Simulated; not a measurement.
`C#C[SiH](F)F` + `O=CO` → `C#CC(=O)O` + `F[SiH2]F` at 500 K and 1 bar (formal exchange of groups at a C–Si bond).

Isolated molecules relaxed with PBE0-D4/def2-TZVP; ΔE leaves out vibrations. CCSD(T)/CBS adds triple-zeta CCSD(T) − MP2 to the extrapolated MP2 energy (def2 sets, frozen cores). This one scheme is used for every species. One conformer a species, not always the lowest.

| species | CCSD(T)/CBS energy (Eh) | H − E (kJ/mol) | S (J/(mol·K)) |
| --- | --- | --- | --- |
| `C#C[SiH](F)F` | -566.05448 | 127.8 | 370.0 |
| `O=CO` | -189.60296 | 110.7 | 274.8 |
| `C#CC(=O)O` | -265.63711 | 147.5 | 339.1 |
| `F[SiH2]F` | -489.99391 | 85.3 | 295.3 |

H − E and S are ideal-gas, rigid-rotor, harmonic terms from PBE0-D4/def2-TZVP, for one conformer and one mirror image of each species. 1 Eh = 2625.50 kJ/mol, R = 8.31446 J/(mol·K).

Task: By hand: ΔE, ΔH, ΔS and ΔG.

Result: ΔE = (-265.63711) + (-489.99391) − (-566.05448) − (-189.60296) = 0.02642 Eh = 69.4 kJ/mol. Δ(H − E) = 147.5 + 85.3 − 127.8 − 110.7 = -5.7, so ΔH = 63.7 kJ/mol. ΔS = 339.1 + 295.3 − 370.0 − 274.8 = -10.4 J/(mol·K). ΔG = 63.7 − 500 × (-10.4)/1000 = 68.9 kJ/mol.

Task: By hand: the equilibrium constant, and the temperature at which ΔG would vanish if ΔH and ΔS stayed fixed.

Result: log₁₀ K = −ΔG/(RT ln 10) = -7.2. ΔH and −TΔS have one sign here, so there is no such temperature.

The number of gas molecules stays the same, so ΔS is small and ΔH decides. A doubt of 5 kJ/mol in ΔE shifts log₁₀ K by 0.5 here. Other conformers and mirror images would add mixing entropy, several J/(mol·K) or more a flexible species. These are equilibria of isolated gas molecules and say nothing of rates. Largest T1 diagnostic: 0.016 (customary marks: 0.02 for closed shells, 0.045 for open ones).

ΔS is within the doubt of such terms, so its sign, and with it that verdict, could turn.

Wall-clock times of runs on species here (5 to 7 atoms): PBE0-D4/def2-TZVP relaxation (4 runs), 2.6 to 23 s each; PBE0-D4/def2-TZVP vibrational analysis (4 runs), 4.1 to 67 s each. They ran on 2 to 4 threads of AMD EPYC or Arm Neoverse V2 (where recorded). Some hosts were shared, and the program was a development build.
